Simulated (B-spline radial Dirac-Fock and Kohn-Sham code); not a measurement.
Magnetic form factor of the 5d shell of Ra¹³⁺

System: Ra¹³⁺, configuration 1s2 2s2 2p6 3s2 3p6 3d10 4s2 4p6 4d10 4f14 5s2 5p6 5d7.

Method: configuration-average Dirac-Fock orbitals. Computed with an atomic code on a B-spline grid. ⟨j_K⟩ is the integral of the 5d radial density with the spherical Bessel function j_K(4πsr), s = sin θ/λ.

| s (Å⁻¹) | ⟨j0⟩ | ⟨j2⟩ | ⟨j4⟩ |
| --- | --- | --- | --- |
| 0 | 1.0000 | 0.0000 | 0.0000 |
| 0.06 | 0.9750 | 0.0099 | 0.0000 |
| 0.08 | 0.9560 | 0.0175 | 0.0001 |
| 0.09 | 0.9445 | 0.0219 | 0.0002 |
| 0.12 | 0.9033 | 0.0380 | 0.0005 |
| 0.14 | 0.8704 | 0.0505 | 0.0010 |
| 0.18 | 0.7937 | 0.0791 | 0.0025 |
| 0.22 | 0.7059 | 0.1103 | 0.0053 |
| 0.27 | 0.5871 | 0.1495 | 0.0110 |
| 0.34 | 0.4189 | 0.1977 | 0.0237 |
| 0.42 | 0.2460 | 0.2331 | 0.0447 |
| 0.52 | 0.0852 | 0.2401 | 0.0763 |
| 0.64 | -0.0161 | 0.2014 | 0.1110 |
| 0.79 | -0.0368 | 0.1192 | 0.1316 |
| 0.98 | 0.0045 | 0.0308 | 0.1147 |
| 1.21 | 0.0417 | -0.0099 | 0.0624 |
| 1.5 | 0.0354 | 0.0012 | 0.0110 |

Radial moments of the shell: ⟨r²⟩ = 0.9519, ⟨r⁴⟩ = 1.303, ⟨r⁶⟩ = 2.396 in powers of bohr.
